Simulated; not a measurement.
Values are calculated unless marked as measured or tabulated.
Species: the caesium ion Cs2+. Configuration: [Kr] 4d9 5s2 5p5 5d1 (not the ground configuration). Code: a radial shooting solver on a logarithmic mesh with Libxc functionals. Model: non-relativistic Kohn-Sham, LDA (Slater exchange, VWN5 correlation), spin-unpolarised, spherical densities, point nucleus; relativity is left out, which matters for an element this heavy.

Normalised radial functions P(r) = r R(r), r in bohr:

r,5p,5d
0.004522,0.0060,0.0001
0.00608,0.0104,0.0002
0.008109,0.0175,0.0003
0.0109,0.0292,0.0008
0.01454,0.0470,0.0018
0.0194,0.0728,0.0039
0.02608,0.1086,0.0083
0.03478,0.1494,0.0170
0.04676,0.1867,0.0336
0.06237,0.1970,0.0612
0.08318,0.1526,0.1022
0.1118,0.0288,0.1540
0.1492,-0.1452,0.1950
0.2005,-0.2811,0.1906
0.2675,-0.2380,0.1037
0.3567,0.0255,-0.0657
0.4796,0.3548,-0.2509
0.6397,0.4195,-0.3124
0.8601,0.0643,-0.1606
1.147,-0.4737,0.1541
1.542,-0.8198,0.4898
2.057,-0.7659,0.6674
2.744,-0.4673,0.6301
3.689,-0.1786,0.4268
4.92,-0.0414,0.2034
6.615,-0.0046,0.0595
8.822,-0.0002,0.0099

5p: eigenvalue -32.117 eV, 3 radial nodes at r = 0.118, 0.349, 0.891 bohr, <r> = 1.92 bohr, 90 % of the charge inside 2.78 bohr. 5d: eigenvalue -14.648 eV, 2 radial nodes at r = 0.323, 1.01 bohr, <r> = 2.68 bohr, 90 % of the charge inside 4.01 bohr.

The calculation behind this took 0.09 s (wall time) on one thread (processor not recorded).
